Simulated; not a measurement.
System: boron oxyfluoride, BOF (charge 0, singlet). SMILES: B(F)=O
Geometry from a B3LYP-D3(BJ)/def2-TZVP optimisation:
```
B
O 1 1.2071
F 1 1.2860 2 180.00
```
Charge 0, spin multiplicity 1.

Wanted: vertical triplet-singlet gap, E(triplet) - E(singlet), in eV. Terms: open shells spin-unrestricted; spin-orbit terms left out; non-relativistic; each state is the SCF solution reached for its charge and spin; no dispersion term unless named. Ab initio and DFT rows: single points at B3LYP-D3(BJ) geometries. Levels can end on unlike triplets.

```tsv
species	coefficient	E at B3LYP/STO-3G, Eh	E at PBE0/def2-TZVPD, Eh
charge 0, triplet	+1	-196.88743	-199.60447
charge 0, singlet	-1	-197.18594	-199.88010
```

 1 Eh = 27.2114 eV.

Task: Compute it at each level from the table.

Result: 
- B3LYP/STO-3G: the sum of coefficient times E is 0.29851 Eh, or 8.123 eV. Result: 8.12 eV.
- PBE0/def2-TZVPD: the sum of coefficient times E is 0.27563 Eh, or 7.500 eV. Result: 7.50 eV.
